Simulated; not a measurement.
Input:

Input:
```yaml
crystal:
  periodic: [false, false, false]
  atoms:
    - {symbol: Au, position_ang: [-0.23543893, -0.23089208, -0.20701558]}
    - {symbol: O, position_ang: [1.72881556, 1.35808963, 1.44146641]}
    - {symbol: C, position_ang: [0.79485855, 1.22929287, 0.80374993]}
basis:
  gaussian:
    orbitals: def2-TZVP
hamiltonian:
  xc: {name: PBE0}
magnetization: {spin_polarized: true, initial_magnetization: 1}
```

**Question.** Predict the final energy.

**Answer.** -248.95410 Eh (PBE0/def2-TZVP). The basis has 102 functions.
